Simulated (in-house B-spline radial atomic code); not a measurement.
Orbital energies and mean radii along the 104-electron series, configuration [Rn] 5f14 6d4. The effective charge is n√(-2ε), a non-relativistic measure. Computed with a radial B-spline atomic code at the basis-set limit: Dirac-Hartree-Fock, average of the configuration, finite nuclei.

For ions that NIST doesn't list, the configuration is carried over from the isoelectronic series.

| ion | Z | energy of 6d3/2 (Eh) | mean radius of 6d3/2 (bohr) | energy of 5d5/2 (Eh) | mean radius of 5d5/2 (bohr) | energy of 6p1/2 (Eh) | mean radius of 6p1/2 (bohr) | energy of 5f5/2 (Eh) | mean radius of 5f5/2 (bohr) | effective charge of 6d3/2 |
| --- | --- | --- | --- | --- | --- | --- | --- | --- | --- | --- |
| Bh3+ | 107 | -1.3463 | 1.8407 | -9.3028 | 0.66359 | -3.8891 | 1.15 | -2.9107 | 0.81486 | 9.8454 |
| Hs4+ | 108 | ? | ? | ? | ? | ? | ? | ? | ? | ? |
| Mt5+ | 109 | -2.4355 | 1.6019 | -11.371 | 0.63872 | -5.4413 | 1.0761 | -4.582 | 0.76073 | 13.242 |
| Ds6+ | 110 | -3.047 | 1.5155 | -12.496 | 0.62688 | -6.3011 | 1.0422 | -5.5079 | 0.73706 | 14.812 |
| Rg7+ | 111 | ? | ? | ? | ? | ? | ? | ? | ? | ? |
| Cn8+ | 112 | -4.3912 | 1.3785 | -14.911 | 0.60433 | -8.1764 | 0.98 | -7.5229 | 0.69498 | 17.781 |
| Fl10+ | 114 | -5.8873 | 1.2721 | -17.531 | 0.58324 | -10.254 | 0.92427 | -9.7426 | 0.65851 | 20.588 |
| Mc11+ | 115 | ? | ? | ? | ? | ? | ? | ? | ? | ? |
| Lv12+ | 116 | -7.5277 | 1.1855 | -20.346 | 0.56349 | -12.532 | 0.874 | -12.156 | 0.62643 | 23.281 |
| Ts13+ | 117 | -8.4005 | 1.1477 | -21.824 | 0.55409 | -13.747 | 0.85063 | -13.433 | 0.61176 | 24.593 |
| Og14+ | 118 | -9.3075 | 1.1128 | -23.348 | 0.545 | -15.014 | 0.82832 | -14.757 | 0.59788 | 25.887 |

Q: Fill in the row of Hs4+.

A: energy of 6d3/2 (Eh): -1.8674; mean radius of 6d3/2 (bohr): 1.707; energy of 5d5/2 (Eh): -10.305; mean radius of 5d5/2 (bohr): 0.65096; energy of 6p1/2 (Eh): -4.6361; mean radius of 6p1/2 (bohr): 1.112; energy of 5f5/2 (Eh): -3.7146; mean radius of 5f5/2 (bohr): 0.78654; effective charge of 6d3/2: 11.595.

Q: Fill in the row of Rg7+.

A: energy of 6d3/2 (Eh): -3.6995; mean radius of 6d3/2 (bohr): 1.4421; energy of 5d5/2 (Eh): -13.677; mean radius of 5d5/2 (bohr): 0.61542; energy of 6p1/2 (Eh): -7.2132; mean radius of 6p1/2 (bohr): 1.0102; energy of 5f5/2 (Eh): -6.489; mean radius of 5f5/2 (bohr): 0.71523; effective charge of 6d3/2: 16.321.

Q: Fill in the row of Mc11+.

A: energy of 6d3/2 (Eh): -6.6898; mean radius of 6d3/2 (bohr): 1.2268; energy of 5d5/2 (Eh): -18.915; mean radius of 5d5/2 (bohr): 0.5732; energy of 6p1/2 (Eh): -11.368; mean radius of 6p1/2 (bohr): 0.89851; energy of 5f5/2 (Eh): -10.926; mean radius of 5f5/2 (bohr): 0.64198; effective charge of 6d3/2: 21.947.

Q: How does the screening of 6d3/2 change?

A: Z less the effective charge goes from 97.15 at Z = 107 to 92.11 at Z = 118.

Run times: 11 timed runs behind this took 1.5 to 2.8 s of wall time each (median 1.9 s), on one thread (processor not recorded).
